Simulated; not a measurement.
Reactions of CH6BGeNO, SMILES `OBC=[N][GeH3]`.

Gas-phase electronic energies from the program, PBE0-D4/def2-TZVP geometries. CCSD(T)/CBS is the MP2 limit (def2-TZVPP, def2-QZVPP) plus CCSD(T) − MP2 in def2-TZVPP, frozen cores. This one scheme is used for every species. Double bonds are as drawn, so ΔE can hold a change between cis and trans. Functionals use def2-TZVPP. For Ge, Se outer-core shells are correlated without core-valence functions, which leaves a few kJ/mol of doubt a bond. Scalar relativity is left out up to krypton. Each species was taken in one conformer, which may not be the lowest.

```csv
reaction,HF/CBS(def2) (kJ/mol),PBE0-D4 (kJ/mol),CCSD(T)/CBS(def2) (kJ/mol)
`OB/C=[N]/[GeH3]` + `FCS` → `OBC(F)S` + `C=[N][GeH3]`,4,-4,-3
`OB/C=[N]/[GeH3]` + H₂O → `OBO` + `C=[N][GeH3]`,-146,-130,-127
`OB/C=[N]/[GeH3]` + H₂Se → `[GeH3][SeH]` + `N=CBO`,-68,-77,-70
`OB/C=[N]/[GeH3]` + CH₄ → `BO` + `C/C=[N]\[GeH3]`,38,38,40
`OB/C=[N]/[GeH3]` + `CB1O[SiH2]1` → `CB1O[SiH]1[GeH3]` + `N=CBO`,-14,-46,-36
```

Largest T1 diagnostic: 0.015, for `CB1O[SiH2]1`.

Wall-clock times of runs on species here: PBE0-D4/def2-TZVP vibrational analysis (10 runs), 0.8 s to 2.6 min each. They ran on 2 to 4 threads of various AMD EPYC, Arm Neoverse and Intel Xeon processors (where recorded). Some shared hosts; development build.
